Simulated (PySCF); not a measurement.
## Core-level binding energies of (Me)3Ti-O-SiH3

Species: (Me)3Ti-O-SiH3, C3H12OSiTi (singlet state).
Z-matrix (Å and degrees, PBE0-D3(BJ)/def2-SVP geometry), rows numbered from 1:
```
Ti
C   1  2.0568
C   1  2.0566  2  107.72
C   1  2.0574  2  107.84  3  -116.22
O   1  1.7753  2  111.05  3   121.46
Si  5  1.6623  1  176.84  2   -74.64
H   2  1.1044  1  108.80  3    53.67
H   2  1.1030  1  111.05  3   -66.46
H   2  1.1037  1  109.86  3   172.91
H   3  1.1045  1  108.54  2   -64.33
H   3  1.1036  1  110.02  2    54.83
H   3  1.1026  1  111.05  2   175.67
H   4  1.1038  1  110.23  2   172.61
H   4  1.1044  1  108.44  2    53.28
H   4  1.1031  1  110.88  2   -66.61
H   6  1.4931  5  109.76  2     5.38
H   6  1.4928  5  109.75 16   119.99
H   6  1.4931  5  109.76 16  -120.00
```

Computed, not measured: delta-SCF UKS SCAN, pcX-2 on the ionised atom (unc-x2c-TZVPall on a metal), pcseg-1 elsewhere, spin-free X2C in PySCF. Vertical ΔSCF values, vacuum level as zero.

Problem. Give the core binding energies atom by atom.

Solution. 
```tsv
atom(s)	environment	level	binding energy (eV)	2p1/2 (eV)	count
Ti1	titanium bonded to 3 C and O	Ti 2p3/2	461.90	467.62	1
C2/C3/C4	carbon bonded to Ti and 3 H	C 1s	289.17	–	3
O5	oxygen bonded to Si and Ti	O 1s	537.18	–	1
Si6	silicon bonded to O and 3 H	Si 2p3/2	107.37	107.99	1
Si6	silicon bonded to O and 3 H	Si 1s	1847.31	–	1
```

Problem. Express the binding energy of Si 2p3/2 of Si6 in atomic units and per mole.

Solution. 107.37 eV = 3.9458 Eh = 10360 kJ/mol.

Problem. Which photon wavelength matches the Si 2p3/2 of Si6 threshold?

Solution. λ = hc/E = 12398.42 eV Å / 107.37 eV = 115.474 Å.

One atom of each set of topologically equivalent atoms was ionised and stands for the set; in this conformer not all members are related by symmetry, and their own values weren't computed. The 2p values add to the ΔSCF energy of one spin-free hole a correction within the shell (spin–orbit coupling, ligand field). 2p1/2 minus 2p3/2 (ligand field included): Ti 5.72 eV, Si 0.63 eV. Satellites of the metal's 2p lines aren't described. Geometry: PBE0-D3(BJ)/def2-SVP; no solvent, vibrations or thermal averaging. Metal 2p energies of this one-determinant scheme are less reliable than its 1s energies.

Timing: the PySCF run behind this (18 atoms in its input) took 62 s of wall time on one thread of AMD EPYC 9R45, with a peak memory of 0.95 GiB. The host was shared with other jobs.
